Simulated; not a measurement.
Input:

Input:
```yaml
crystal:
  periodic: [false, false, false]
  atoms:
    - {symbol: Ga, position_ang: [-0.00375228, 0.00845716, 0.00236840]}
    - {symbol: H, position_ang: [0.69506483, -0.45201179, 1.44269269]}
    - {symbol: H, position_ang: [-0.32875172, 1.61592017, -0.29028428]}
    - {symbol: H, position_ang: [-0.37782029, -1.13909789, -1.14644929]}
basis:
  gaussian:
    orbitals: def2-TZVP
hamiltonian:
  xc: b3lyp
  dispersion: d3bj
total_charge: 1
magnetization: {spin_polarized: true, initial_magnetization: 1}
relax: {f_tol: 0.002, max_steps: 150}
```

Q: What final total energy does it print?

A: -1926.29902 Eh (B3LYP-D3(BJ)/def2-TZVP). The basis has 66 functions.
